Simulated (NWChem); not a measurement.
Species: CH5BF2O; SMILES of its parts CO.FBF

```xyz
10

B     -0.0470     0.8283     0.4680
H      0.3852     1.2131     1.5390
F      0.6703     1.1739    -0.6396
F     -1.3891     0.8327     0.2782
C     -0.0660    -1.6412    -0.5501
O      0.2719    -0.8516     0.5935
H      0.5371    -1.3471    -1.4206
H     -1.1231    -1.4373    -0.7526
H      0.0713    -2.7046    -0.3125
H      1.2032    -0.9593     0.8279
```
Atoms are numbered in this order, from 1.

Geometry: optimised at PBE0/def2-SVP.

 Unshifted, non-relativistic core excitations; the lowest 4 roots alone, so stronger bands may lie above.

**Question.** List the first B K-edge excitations from BHandHLYP/6-311G** (spherical d), restricted-window TDA (NWChem).

**Answer.** 
```csv
state,energy (eV),dipole oscillator strength,leading excitation (squared amplitude)
S1,192.1,0.0738,1s of atom 1 or its equivalents → LUMO (0.35)
S2,193.4,0.0285,1s of atom 1 or its equivalents → LUMO (0.60)
S3,194.7,0.0132,1s of atom 1 or its equivalents → LUMO+1 (0.51)
S4,195.1,0.0317,1s of atom 1 or its equivalents → LUMO+7 (0.19)
```
